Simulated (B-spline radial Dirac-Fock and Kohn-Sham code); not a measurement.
## The M5-N67N67 Auger spectrum of Cf³²⁺

System: Cf³²⁺, [Kr] 4d10 4f14 5s2 5p4.

Level of theory: multi-electron Dirac-Fock with separately optimised hole states, Breit and Lamb-shift corrections added in first order; a radial B-spline solver. The two-hole levels come from diagonalising the Coulomb interaction among the jj configurations; intensities are independent-particle Coulomb rates. Kinetic energies are from the vacuum level. Electron correlation is not included. Open outer shells are spectators and are not coupled to the holes.

| kinetic energy (eV) | J | leading jj holes (weight) | leading LS term (weight) |
| --- | --- | --- | --- |
| 2194.2 | 0 | N6N6 (0.95) | ¹S0 (0.65) |
| 2208.1 | 2 | N6N6 (0.95) | ¹D2 (0.46) |
| 2213.9 | 4 | N6N6 (0.99) | ³H4 (0.68) |
| 2219.8 | 1 | N6N7 (1.00) | ³P1 (1.00) |
| 2221.7 | 6 | N6N7 (0.98) | ¹I6 (0.94) |
| 2223.6 | 2 | N6N7 (0.93) | ³P2 (0.58) |
| 2229.3 | 3 | N6N7 (1.00) | ³F3 (1.00) |
| 2229.7 | 4 | N6N7 (0.99) | ³F4 (0.36) |
| 2229.8 | 0 | N7N7 (0.95) | ³P0 (0.65) |
| 2231.9 | 5 | N6N7 (1.00) | ³H5 (1.00) |
| 2240.0 | 2 | N7N7 (0.97) | ¹D2 (0.53) |
| 2246.2 | 4 | N7N7 (1.00) | ³F4 (0.60) |
| 2247.9 | 6 | N7N7 (0.98) | ³H6 (0.94) |

The intensity is shared as follows: 2221.7 eV 42.4 %, 2247.9 eV 22.0 %, 2231.9 eV 9.2 %, 2246.2 eV 9.2 %, 2229.7 eV 6.6 %, 2240.0 eV 3.5 %, 2229.3 eV 2.8 %, 2223.6 eV 1.5 %, 2208.1 eV 1.0 %, 2213.9 eV 0.7 %, 2229.8 eV 0.5 %, 2219.8 eV 0.3 %, 2194.2 eV 0.2 %.

The strongest line, by its leading LS label ¹I6, lies at 2221.7 eV. The mean weight of the leading component is 0.98 in jj and 0.72 in LS coupling, so jj labels describe these levels better.

Values without a named source are computed, but for edge energies of neutral atoms, which are taken from tables.
